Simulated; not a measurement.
Species: the thorium ion Th+. Configuration: [Rn] 7s2 7p1 (not the ground configuration). Calculated with a radial shooting solver on a logarithmic mesh with Libxc functionals: scalar-relativistic Kohn-Sham, TASK exchange with Perdew-Wang LDA correlation, spin-unpolarised, spherical densities, finite nucleus; meta-GGA in the generalised Kohn-Sham scheme; Fermi nuclear charge, rms radius 5.7848 fm.

X-ray form factor f0, the Fourier transform of the density (f0(0) = 89):

| sin(theta)/lambda (1/angstrom) | f0 (electrons) |
|---|---|
| 0.05 | 87.245 |
| 0.1 | 83.311 |
| 0.15 | 79.051 |
| 0.2 | 74.961 |
| 0.25 | 70.959 |
| 0.3 | 67.083 |
| 0.4 | 60.111 |
| 0.5 | 54.240 |
| 0.6 | 49.157 |
| 0.8 | 40.762 |
| 1 | 34.358 |
| 1.25 | 28.209 |
| 1.5 | 23.381 |
| 2 | 17.050 |

The run behind this took 0.18 s (wall time) on one thread of AMD EPYC 7R43. The host was shared with other jobs.
